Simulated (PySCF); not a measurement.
# [(Cl)3Hf]2S: computed shieldings and shifts

[(Cl)3Hf]2S, Cl6Hf2S.

Geometry (Å), atoms numbered from 1 in this order:
```xyz
9

Hf    1.4165   -1.4071    1.3256
Cl    1.8171   -0.2298    3.2890
Cl    3.4097   -1.8092    0.2000
Cl    0.3079   -3.4004    1.7759
S     0.0255   -0.1173   -0.1045
Hf   -1.3762    1.3595   -1.3381
Cl   -0.1989    3.3289   -1.6876
Cl   -1.9749    0.4336   -3.3889
Cl   -3.2940    1.7723   -0.0972
```

GIAO calculations in PySCF 2.14.0 with density-fitted response routines on the PBE0-D3(BJ)/def2-SVP structure: isolated species, scalar relativity only through the core potential, equivalent atoms averaged; basis pcSseg-1 (def2-TZVP on Hf).

(1) Give the isotropic shieldings (ppm) with B3LYP, PBE0.

(2) And the chemical shifts, against references computed in the same way?

(3) Which part of the shielding of Cl2/Cl3/Cl4/Cl7/Cl8/Cl9 depends on the functional?

Results:

(1) 
```
                  atoms            environment  B3LYP  PBE0
Cl2/Cl3/Cl4/Cl7/Cl8/Cl9  chlorine bonded to Hf    416   438
                     S5  sulfur bonded to 2 Hf    167   207
     HOMO–LUMO gap (eV)                      –   5.44  5.85
```

(2) 
```
                  atoms  nucleus, reference  B3LYP  PBE0
Cl2/Cl3/Cl4/Cl7/Cl8/Cl9           35Cl, HCl    515   505
                     S5            33S, CS2    319   288
```

(3) Diamagnetic: B3LYP 1150, PBE0 1149 ppm; paramagnetic: B3LYP -734, PBE0 -711 ppm. The diamagnetic part, set mainly by inner electrons, hardly moves; the paramagnetic part goes with low-lying magnetically allowed excitations and carries the spread.

Hf is described by an effective core potential, so it has no shielding of its own here; spin–orbit effects on the atoms bonded to it, which can be large, are absent, and the values of these neighbours are rough.

Wall times with 9 atoms in the input: B3LYP/pcSseg-1 Hf:def2-TZVP NMR shielding, 60 s; PBE0/pcSseg-1 Hf:def2-TZVP NMR shielding, 92 s. They ran on one thread of Arm Neoverse V1. Each time covers all that its run computed. The hosts were shared with other jobs, which can slow a run.
